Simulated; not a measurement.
Ra41+, 47 electrons, occupied as [Kr] 4d10 4f1 (the NIST ground configuration).

Calculated with a radial shooting solver on a logarithmic mesh with Libxc functionals: scalar-relativistic Kohn-Sham, LB94 model potential, spin-polarised, spherical densities, finite nucleus; open shells are filled with parallel spins first (spin-orbit coupling, left out, can overturn this in heavy ions); Fermi nuclear charge, rms radius 5.7211 fm.

Energy parts (Ry):
kinetic: 55712.3037
electron-nucleus: -114307.5612
Hartree: 11425.1202
(The LB94 potential has no energy functional, so no total or exchange-correlation energy is given.)

Orbitals (lengths in bohr, moments of r in powers of bohr; r(90%) holds 90 % of the orbital's charge):
| orbital | occ. | eigenvalue (Ry) | r(90%) |
|---|---|---|---|
| 1s up | 1 | -7806.235 | 0.0268 |
| 1s down | 1 | -7806.235 | 0.0268 |
| 2s up | 1 | -1542.296 | 0.0953 |
| 2s down | 1 | -1542.300 | 0.0953 |
| 2p up | 3 | -1320.972 | 0.0920 |
| 2p down | 3 | -1320.976 | 0.0920 |
| 3s up | 1 | -479.9733 | 0.230 |
| 3s down | 1 | -479.9641 | 0.230 |
| 3p up | 3 | -417.5644 | 0.238 |
| 3p down | 3 | -417.5485 | 0.238 |
| 3d up | 5 | -360.0596 | 0.223 |
| 3d down | 5 | -360.0518 | 0.223 |
| 4s up | 1 | -202.8208 | 0.462 |
| 4s down | 1 | -202.6541 | 0.462 |
| 4p up | 3 | -180.8567 | 0.490 |
| 4p down | 3 | -180.7001 | 0.490 |
| 4d up | 5 | -158.4690 | 0.502 |
| 4d down | 5 | -158.3150 | 0.502 |
| 4f up | 1 | -136.7381 | 0.478 |
| 4f down | 0 | -136.5918 | 0.479 |

The highest occupied level is 4f up at -1860.4 eV. The density falls to 0.001 e/bohr^3 at r = 0.98 bohr. For comparison, the ionisation energy in NIST's Atomic Spectra Database is 1880 eV (theoretical). In exact Kohn-Sham theory the highest level is minus the ionisation energy, but local and semilocal functionals leave it too shallow, through self-interaction and a potential that decays too fast; potentials with the right tail come closer. Summed over all electrons, <r^2> = 3.014 bohr^2, which gives a Langevin (diamagnetic) susceptibility term of -2.39 x 10^-6 cm^3/mol. The electron density at the nucleus is 4.85e+06 e/bohr^3 (large components only).

Timing: the calculation behind this took 0.33 s (wall time) on one thread (processor not recorded).
